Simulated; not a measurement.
## Ligand exchange: C3H7N + Si(CH3)(NH2)2(SiH3) → C3H8Si + Si(CH3)(NH2)3

Species: C3H7N `C=CCN`, singlet; Si(CH3)(NH2)2(SiH3), singlet; C3H8Si (prop-2-enylsilane) `C=CC[SiH3]`, singlet; Si(CH3)(NH2)3, singlet. The partners trade NH2 for SiH3: C–NH2 and Si–SiH3 bonds give way to C–SiH3 and Si–NH2.

Shapes, held fixed at every level: PBE0-D4/def2-TZVP. Flexible molecules stand in one conformer, not always the lowest. Programs: an electronic-structure code. Electronic energies: no zero-point or thermal term.

```tsv
level	kind	ΔE (kJ/mol)	less CCSD(T)/CBS estimate
HF/def2-TZVPP	Hartree–Fock	-151.5	-1.8
PBE-D4/def2-TZVPP	GGA	-127.2	+22.5
B3LYP-D4/def2-TZVPP	global hybrid	-142.9	+6.8
PBE0-D4/def2-TZVPP	global hybrid	-135.1	+14.6
wB97X-V/def2-TZVPP	range-separated hybrid	-142.9	+6.8
MP2/def2-TZVPP	perturbation theory	-158.8	-9.1
CCSD(T)/def2-TZVPP	coupled cluster or CI	-147.6	+2.1
CCSD(T)/CBS estimate	coupled cluster or CI	-149.7	0.0
```

The highest level, CCSD(T)/CBS estimate, gives ΔE = -149.7 kJ/mol; the levels span -158.8 to -127.2. The column of differences is taken from that level and isn't an error. No measured value is set beside it here. The CBS estimate extrapolates MP2 from def2-TZVPP and def2-QZVPP and adds CCSD(T) − MP2 in the triple-zeta set, cores frozen.

Cost: 22 of the runs behind this (inputs of 11 to 15 atoms) took 1.8 s to 2.9 min of wall time each (median 3.6 s), on 2 to 4 threads of AMD EPYC 7R13 or Intel Xeon at 2.8 GHz (where recorded), plus one NVIDIA H100 GPU for 5 of the runs. Some hosts and some GPUs were shared with other jobs. The program was a development build.
